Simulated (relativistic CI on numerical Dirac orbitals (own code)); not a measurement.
Ts109+: computed level list

Method of calculation: Dirac-Coulomb-Breit CI, orbitals from a KLI potential per configuration, model QED (radiative potential, 1s self-energy scaled to tabulated hydrogen-like ionisation energies up to Z = 110 and extrapolated), unscaled Slater integrals (own radial code, finite nucleus).

CI space (outside the closed core 1s2): 2s2.2p4, 2s.2p5, 2p6, 2s2.2p3.3s, 2s2.2p3.3p, 2s2.2p3.3d, 2p5.3s, 2s.2p4.3s, 2s2.2p3.4s, 2p5.3p, 2s2.2p2.3s2, 2s2.2p3.4p, 2p5.3d, 2s.2p4.3p, 2s2.2p3.4d, 2s2.2p3.4f, 2s2.2p2.3s.3p, 2s.2p4.3d, 2s2.2p3.5s, 2s2.2p2.3s.3d, 2s2.2p3.5p, 2s2.2p2.3p2, 2s2.2p3.5d, 2s2.2p3.5f, 2s2.2p3.5g, 2s2.2p2.3p.3d, 2s2.2p2.3d2, 2s.2p3.3s2, 2s.2p4.4s, 2s.2p3.3s.3p, 2s.2p4.4p, 2s.2p4.4d, 2s.2p4.4f, 2s.2p3.3s.3d, 2s.2p3.3p2, 2s.2p3.3p.3d. Levels of other configurations are missing.

The lowest level is 2s2.2p4 3P_2, with 67 % of that term; Hund's rules for 2s2.2p4 give 3P with J = 2, in agreement.

```
No.  Configuration  Term  J   E (Ry)    %  Next component (%)  Landé g    jj configuration (%)
  1        2s2.2p4    3P  2     0.00   67               33 1D    1.241           2p3/2^2 (100)
  2        2s2.2p4    1S  0     9.44   66               34 3P                    2p3/2^2 (100)
  3        2s2.2p4    3P  1  1055.14  100                        1.423     2p1/2 2p3/2^3 (100)
  4        2s2.2p4    1D  2  1055.58   67               33 3P    1.055     2p1/2 2p3/2^3 (100)
  5         2s.2p5   3P°  2  1105.48  100                        1.391        2s 2p3/2^3 (100)
  6         2s.2p5   1P°  1  1118.68   66              34 3P°    1.091        2s 2p3/2^3 (100)
  7     2s2.2p3.3s   3P°  2  1468.45   50              23 5S°    1.416          2p3/2 3s (100)
  8     2s2.2p3.3s   1P°  1  1469.88   33              28 3D°    1.066          2p3/2 3s (100)
  9     2s2.2p3.3p    3D  2  1483.96   26               22 1D    1.082       2p3/2 3p1/2 (100)
 10     2s2.2p3.3p    3P  1  1484.26   33               19 5P    1.399       2p3/2 3p1/2 (100)
 11     2s2.2p3.3p    3D  3  1789.32   52               23 5P    1.267       2p3/2 3p3/2 (100)
 12     2s2.2p3.3p    3P  1  1789.56   34               29 1P    1.269       2p3/2 3p3/2 (100)
 13     2s2.2p3.3p    3P  2  1793.73   46               22 1D    1.266       2p3/2 3p3/2 (100)
 14     2s2.2p3.3p    3P  0  1797.83   67               33 1S                2p3/2 3p3/2 (100)
 15     2s2.2p3.3d   3D°  2  1804.45   33              28 3F°    0.995       2p3/2 3d3/2 (100)
 16     2s2.2p3.3d   3F°  3  1805.14   27              24 1F°    1.003       2p3/2 3d3/2 (100)
 17     2s2.2p3.3d   3D°  1  1806.06   37              27 3P°    1.004       2p3/2 3d3/2 (100)
 18     2s2.2p3.3d   3P°  0  1807.54   66              23 5D°                2p3/2 3d3/2 (100)
 19     2s2.2p3.3d   3F°  4  1859.60   53              23 5D°    1.192       2p3/2 3d5/2 (100)
 20     2s2.2p3.3d   3D°  2  1861.24   33              28 3P°    1.173       2p3/2 3d5/2 (100)
 21     2s2.2p3.3d   3D°  3  1862.82   49              20 1F°    1.181       2p3/2 3d5/2 (100)
 22     2s2.2p3.3d   1P°  1  1865.06   31              29 3D°    1.100       2p3/2 3d5/2 (100)
 23        2s2.2p4    3P  0  2124.22   66               33 1S                     2p3/2^4 (99)
 24         2s.2p5   3P°  0  2166.84  100                               2s 2p1/2 2p3/2^4 (100)
 25         2s.2p5   3P°  1  2169.48   66              34 1P°    1.172  2s 2p1/2 2p3/2^4 (100)
 26            2p6    1S  0  2231.40   99                                          closed (99)
 27     2s2.2p3.4s   3P°  2  2298.47   50              23 5S°    1.422          2p3/2 4s (100)
 28     2s2.2p3.4s   1P°  1  2298.92   33              28 3D°    1.058          2p3/2 4s (100)
 29     2s2.2p3.4p    3D  2  2304.52   26               22 1D    1.089       2p3/2 4p1/2 (100)
 30     2s2.2p3.4p    3P  1  2304.66   33               19 5P    1.391       2p3/2 4p1/2 (100)
```

Energies count from the lowest computed level; ° marks odd parity. Filled j subshells are mostly left out of the jj labels.

The mean weight of the leading LS term, summed over parents, in these 30 levels is 54 %, and that of the leading jj configuration (from the same eigenvectors) 100 %, so jj coupling describes them better and the LS labels are nominal.

At this charge energies of transitions that change n are usually good to better than 1 %, and those within a shell (Δn = 0) to a few per cent.

LS names give the leading component of a level, which can be under half, so a name can repeat, a term be missing and a line seem to break the LS rules.

The run behind this took 5.3 s of wall time on one thread (processor not recorded).
